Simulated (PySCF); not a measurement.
## Telling isomers of C$_{6}$H$_{4}$F$_{2}$ apart by NMR

How the numbers were obtained: couplings computed with B3LYP/pcJ-1 (spin–dipole term left out of most H,H and C,H couplings), PBE0/pcSseg-1 with gauge-including orbitals, geometry: PBE0-D3(BJ)/def2-SVP, in PySCF (no solvent model, fast rotation and ring inversion assumed for equivalent nuclei, relativity neglected, one computed conformer).

Scale: ¹H (31.27 ppm) and ¹³C (184.41 ppm) vs TMS (reference shieldings calculated alike). Multiplet labels drop J under 1 Hz and among equivalent protons, and merge close values. Unscaled 3J(H,H) run several per cent high. One-bond C–F couplings are unscaled and too large by tens of Hz. Shifts are as computed. Against solution values, carbons near 30 ppm lie about +2 ppm off and those near 130 ppm about +5 ppm. Of 1309 compounds with measured shifts, 239 miss one by over three times the rms of a fit or turn the order of signals round; such compounds aren't used in these exercises.

(1) Tabulate the signals of `Fc1ccc(F)cc1`, `Fc1ccccc1F` and their relative energies.

(2) What is the quickest way to tell Fc1ccc(F)cc1 from Fc1ccccc1F?

Answers

(1) 
```tsv
SMILES	carbon types	δC	δH	E rel. (kcal/mol)
Fc1ccc(F)cc1	2×C 4×CH	165.8, 121.8	7.12 (m, 4H)	0.0
Fc1ccccc1F	2×C 4×CH	158.5, 129.1, 122.9	7.25 (m, 2H), 7.18 (m, 2H)	3.3
```

Energies are electronic energies at PBE0/pcSseg-1 on these geometries, without zero-point or thermal terms, each for the one conformer computed, which needn't be the lowest.

(2) Count the carbon signals: 2 against 3. The first has an aromatic carbon bearing fluorine (C) at 165.8 ppm, the second an aromatic CH at 129.1 ppm. Their most deshielded carbons lie at 165.8 and 158.5 ppm.

Wall-clock times with 12 atoms in the input: PBE0/pcSseg-1 NMR shielding (2 runs), 12 s each; B3LYP/pcJ-1 indirect spin-spin coupling (2 runs), 33 to 43 s each. They ran on one thread (processor not recorded). This isn't a like-for-like benchmark.
